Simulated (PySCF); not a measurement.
The vertical singlet excitations below were computed for one of the candidates. Level of theory: TDDFT CAM-B3LYP/def2-SVPD, vertical, gas phase, core orbitals frozen in the response in PySCF 2.14.0, density-fitted response routines. Geometries: PBE0-D3(BJ)/def2-SVP, one conformer each.

| state | E (eV) | λ (nm) | f |
| --- | --- | --- | --- |
| S1 | 4.00 | 309.8 | 0.109 |
| S2 | 5.24 | 236.8 | 0.0068 |
| S3 | 5.79 | 214.0 | 0.0000 |
| S4 | 5.96 | 207.9 | 0.027 |
| S5 | 6.28 | 197.4 | 0.0000 |
| S6 | 6.30 | 196.9 | 0.0064 |
| S7 | 6.32 | 196.1 | 0.0002 |
| S8 | 6.59 | 188.0 | 1.077 |
| S9 | 6.87 | 180.3 | 0.0000 |
| S10 | 6.99 | 177.4 | 0.0006 |

**Question.** Which candidate is it?
A. `CC[C@@H]1CC(=O)CCC1=O`
B. `c1ccc2occc2c1`
C. `o1cc2c(c1)cccc2`

**Answer.** C. Its S1, at 4.00 eV, is the lowest among the candidates; the nearest of the others has S1 at 4.26 eV. S1 is HOMO→LUMO (98%). Löwdin shares by element: HOMO carbon 60% or more (atoms not listed hold the other 40%); LUMO carbon 39% or more, oxygen 13% (atoms not listed hold the other 48%). At the same level the other candidates give, for their lowest levels:
- `c1ccc2occc2c1`: 5.14 eV (f 0.049); 5.39 eV (f 0.159); 6.37 eV (f 0.364); 6.56 eV (f 0.013); 6.78 eV (f 0.436); T1 3.59 eV; HOMO -7.71, LUMO 0.28 eV
- `CC[C@@H]1CC(=O)CCC1=O`: 4.26 eV (f 0.000); 4.32 eV (f 0.000); 6.34 eV (f 0.002); 6.43 eV (f 0.003); 7.39 eV (f 0.016); T1 3.70 eV; HOMO -8.85, LUMO 0.06 eV
Triplets come from the Tamm–Dancoff approximation.

Cost: 3 timed runs behind this (TDDFT CAM-B3LYP/def2-SVPD; inputs of 15 to 22 atoms) took 84 s to 9.8 min of wall time each, on one thread (processor not recorded).
